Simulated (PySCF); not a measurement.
Vertical excitation energies

Species: C6H7NOS.
Geometry (GFN2-xTB, Å), atoms numbered from 1 in this order:
```
atom  x, y, z in Å
N1     3.5183    0.7787    1.1422
C2     2.4483    0.6362    0.7572
C3     1.1322    0.4425    0.2650
C4     0.2930    1.4768    0.2327
S5    -1.4104    1.4356   -0.3858
O6    -2.1935    2.1697    0.6048
C7    -1.6257   -0.3763   -0.0468
C8    -0.5457   -1.1029   -0.8240
C9     0.8159   -0.9668   -0.1492
H10    0.5862    2.4580    0.5753
H11   -2.6241   -0.6370   -0.3945
H12   -1.5662   -0.5387    1.0281
H13   -0.5013   -0.6835   -1.8326
H14   -0.7906   -2.1631   -0.9161
H15    1.6048   -1.3256   -0.8160
H16    0.8512   -1.5947    0.7483
```

Computed, not measured: TDDFT PBE0/def2-SVPD, vertical, gas phase, core orbitals frozen in the response (PySCF).

Task: What does the calculation give for the low-lying excited states?

Result: 

| state | E (eV) | ν̃ (cm⁻¹) | f | \|μ\| (D) | main configurations (H = HOMO, L = LUMO) |
| --- | --- | --- | --- | --- | --- |
| S1 | 3.97 | 32020 | 0.032 | 1.46 | H→L (96%) |
| S2 | 4.96 | 40040 | 0.034 | 1.34 | H-1→L (86%), H-2→L (11%) |
| S3 | 5.75 | 46380 | 0.035 | 1.27 | H→L+1 (78%), H→L+3 (9%) |
| S4 | 6.08 | 49040 | 0.252 | 3.31 | H-2→L (68%) |
| S5 | 6.16 | 49720 | 0.0037 | 0.39 | H→L+2 (75%), H-3→L (8%) |
| S6 | 6.27 | 50550 | 0.0014 | 0.24 | H-3→L (86%) |

Triplets (Tamm–Dancoff): T1 3.34 eV, H→L (67%), H-2→L (18%), H-1→L (12%); T2 3.94 eV, H-1→L (50%), H→L (28%), H-2→L (17%).

The lowest singlet comes at 312 nm (383 kJ/mol) in the ultraviolet; it is of moderate strength; its leading configuration is HOMO→LUMO (96%). The strongest level in the table is S4 at 6.08 eV (204 nm, f = 0.252). Löwdin shares by element: HOMO oxygen 46%, sulfur 29%, carbon 14% or more; LUMO carbon 61% or more, nitrogen 13% (atoms not listed hold the other 25%). Weighted by f, the mean energy of these states is 5.76 eV. The listed states span 2.30 eV, and the widest gap between neighbours is 0.99 eV (S1 to S2). Of the 6 states listed, 4 reach f = 0.01 and none stays under 0.0005. Singlets were solved by full linear response, triplets in the Tamm–Dancoff approximation.

On one thread of an Intel Xeon Platinum 8488C (shared host), this took 61 s of wall time (with the writing of density and orbital grids) and 1.0 GiB of memory at its peak.

One conformer stands for the species.
